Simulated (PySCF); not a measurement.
Basis-set dependence of excited states

C₄H₅F₃.
InChI=1S/C4H5F3/c5-3-1-2-4(6)7/h1,3-4H,2H2/b3-1+

TDDFT with PBE0 (PySCF), vertical singlets, core orbitals frozen in the response, spherical d and f functions. One conformer (not necessarily the lowest) at the PBE0-D3(BJ)/def2-SVP geometry, without solvent, vibrations or thermal averaging.

Problem. Compare 6-31G*, def2-SVP, 6-31+G*, def2-SVPD, aug-cc-pVDZ and def2-TZVP for this molecule.

Solution. 

```tsv
basis	functions	diffuse	S1 (eV)	S2 (eV)	S3 (eV)	S4 (eV)	S5 (eV)	LUMO (eV)	α (au)
6-31G*	108	no	7.73	8.62	8.79	8.90	9.04	0.70	42.8
def2-SVP	123	no	7.57	8.10	8.43	8.69	8.92	0.35	43.5
6-31+G*	136	yes	6.71	7.11	7.27	7.42	7.74	-0.05	49.6
def2-SVPD	189	yes	7.07	7.40	7.64	7.82	8.29	-0.02	52.4
aug-cc-pVDZ	206	yes	6.44	6.88	6.95	7.24	7.39	-0.24	53.3
def2-TZVP	247	no	7.28	7.71	7.98	8.52	8.62	0.14	50.1
```

States are compared by their number. Against the largest diffuse basis here (aug-cc-pVDZ, itself not a converged limit), sets without diffuse functions differ by up to 1.29 eV in S1 and 1.65 eV in S5; the smaller diffuse sets differ by up to 0.64 and 0.90 eV. State by state, the largest deviation of a set without diffuse functions is S1 1.29, S2 1.75, S3 1.84, S4 1.65, S5 1.65 eV. The same number needn't mean the same state in each row. Against aug-cc-pVDZ the polarisability deviates by -20% in 6-31G*, -18% in def2-SVP, -7% in 6-31+G*, -2% in def2-SVPD, -6% in def2-TZVP. A single + in a Pople set puts diffuse functions on heavy atoms only.

Wall-clock times with 12 atoms in the input: TDDFT PBE0/6-31G*, 13 s; TDDFT PBE0/def2-SVP, 14 s; TDDFT PBE0/6-31+G*, 16 s; TDDFT PBE0/aug-cc-pVDZ, 30 s; TDDFT PBE0/def2-TZVP, 40 s; TDDFT PBE0/def2-SVPD, 46 s. They ran on one thread of Arm Neoverse V1. Each time covers all that its run computed. The hosts were shared with other jobs.
